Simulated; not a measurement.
System: SiH3Br, charge 0, singlet. SiH3Br (bromosilane, SMILES [SiH3]Br).
B3LYP-D3(BJ)/def2-TZVP minimum from the program:
```
Si
H 1 1.4755
H 1 1.4755 2 110.59
H 1 1.4755 2 110.59 3 122.86
Br 1 2.2354 2 108.33 4 118.57
```
Charge 0, spin multiplicity 1.

Wanted: atomisation energy (electronic, to ground-state atoms), in kJ/mol. UHF or UKS for unpaired electrons; spin-orbit terms are left out. Correlated methods leave the cores frozen (noble-gas shells, and filled d and f shells in the p block). No relativity. CBS(X,Y): correlation extrapolated as X^-3, Hartree-Fock from the larger set. A bracket is a step between two methods taken in the basis named. Double hybrids freeze cores in their MP2 part. For partners of very few electrons the exact lower level stands in for a higher one. Spin-orbit terms, left out, reach several kcal/mol for Br and I, and more for heavier atoms.

CCSD(T)/CBS(def2-TZVPP,def2-QZVPP) + [CCSDT(Q) - CCSD(T)]/def2-TZVPP + [CCSDTQ - CCSDT(Q)]/def2-SVP gives 1365.3 kJ/mol.

What does PBE/def2-TZVPD give here, and how do the other levels compare?

PBE gives 1328.9 kJ/mol, 36.4 kJ/mol below it. Differences of the others: r2SCAN/def2-TZVPD -6.7; B3LYP/def2-TZVPD -25.9; PBE0/def2-TZVPD -33.2; wB97M-V/def2-TZVPD -9.4; B2PLYP/def2-TZVPD -33.7; CCSD(T)/CBS(def2-TZVPP,def2-QZVPP) 0.2 kJ/mol.
